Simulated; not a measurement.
Results of a calculation; reference values are marked as such.
Sg3+, configuration [Rn] 5f14 6d3 (the NIST ground configuration).

Level of theory: Dirac Kohn-Sham, exchange-only PBE, spin-unpolarised, spherical densities, finite nucleus; open shells are shared between the two j in proportion to 2j + 1; Fermi nuclear charge, rms radius 5.97 fm (estimated from 0.836 A^(1/3) + 0.57 fm) (a radial shooting solver on a logarithmic mesh with Libxc functionals).

Energy parts (Ry):
total: -81473.8748
kinetic: 109908.4543
electron-nucleus: -219535.5053
Hartree: 29395.5959
exchange: -1242.4198

Orbitals (lengths in bohr, moments of r in powers of bohr; <r^-3> diverges for s and p1/2; r(max) is where P^2 peaks):
| orbital | occ. | eigenvalue (Ry) | <r^-3> | r(max) | <1/r> |
|---|---|---|---|---|---|
| 1s1/2 | 2 | -12137.91 | - | 0.006081 | 162.6 |
| 2s1/2 | 2 | -2403.311 | - | 0.03845 | 42.71 |
| 2p1/2 | 2 | -2334.913 | - | 0.02596 | 42.99 |
| 2p3/2 | 4 | -1749.060 | 59900 | 0.03692 | 26.91 |
| 3s1/2 | 2 | -634.6451 | - | 0.1098 | 15.19 |
| 3p1/2 | 2 | -601.9147 | - | 0.1004 | 15.16 |
| 3p3/2 | 4 | -462.0706 | 15850 | 0.1218 | 10.88 |
| 3d3/2 | 4 | -410.7548 | 2860 | 0.09254 | 10.79 |
| 3d5/2 | 6 | -385.2592 | 1995 | 0.09793 | 10.07 |
| 4s1/2 | 2 | -176.3915 | - | 0.2432 | 6.495 |
| 4p1/2 | 2 | -160.7303 | - | 0.2377 | 6.403 |
| 4p3/2 | 4 | -121.7927 | 4516 | 0.2774 | 4.943 |
| 4d3/2 | 4 | -97.26825 | 788.5 | 0.2636 | 4.774 |
| 4d5/2 | 6 | -90.63116 | 531.9 | 0.2741 | 4.521 |
| 4f5/2 | 6 | -58.34093 | 141.7 | 0.2262 | 4.298 |
| 4f7/2 | 8 | -56.43639 | 129.7 | 0.2307 | 4.203 |
| 5s1/2 | 2 | -44.20019 | - | 0.4889 | 2.979 |
| 5p1/2 | 2 | -37.45299 | - | 0.4958 | 2.872 |
| 5p3/2 | 4 | -26.83413 | 1223 | 0.5726 | 2.305 |
| 5d3/2 | 4 | -16.98722 | 187.8 | 0.5984 | 2.091 |
| 5d5/2 | 6 | -15.44428 | 123.8 | 0.6214 | 1.987 |
| 6s1/2 | 2 | -8.54970 | - | 1.001 | 1.268 |
| 6p1/2 | 2 | -6.35983 | - | 1.067 | 1.149 |
| 6p3/2 | 4 | -4.49887 | 198.7 | 1.274 | 0.9080 |
| 5f5/2 | 6 | -4.24602 | 21.19 | 0.6976 | 1.543 |
| 5f7/2 | 8 | -3.97352 | 18.88 | 0.7122 | 1.499 |
| 6d3/2 | 1.2 | -2.14431 | 16.99 | 1.618 | 0.6534 |
| 7s1/2 | 0 | -2.13899 | - | 2.352 | 0.4905 |
| 6d5/2 | 1.8 | -2.00942 | 10.64 | 1.710 | 0.6146 |
| 7p1/2 | 0 | -1.65629 | - | 2.707 | 0.4210 |
| 7p3/2 | 0 | -1.39588 | 30.32 | 3.222 | 0.3584 |

The highest occupied level is 6d5/2 at -27.339 eV. The configuration is held as typed, so some empty levels lie below it. The electron density at the nucleus is 2.052e+07 e/bohr^3. Summed over all electrons, <r^2> = 52.20 bohr^2, which gives a Langevin (diamagnetic) susceptibility term of -41.3 x 10^-6 cm^3/mol. For comparison, the ionisation energy in NIST's Atomic Spectra Database is 35.5 eV (semi-empirical). In exact Kohn-Sham theory the highest level is minus the ionisation energy, but local and semilocal functionals leave it too shallow, through self-interaction and a potential that decays too fast; potentials with the right tail come closer.

Beside tabulated values, note that spin-unpolarised runs miss the spin-polarisation part of the exchange energy of open shells.

Timing: the run behind this needed 0.31 s on one thread (processor not recorded).
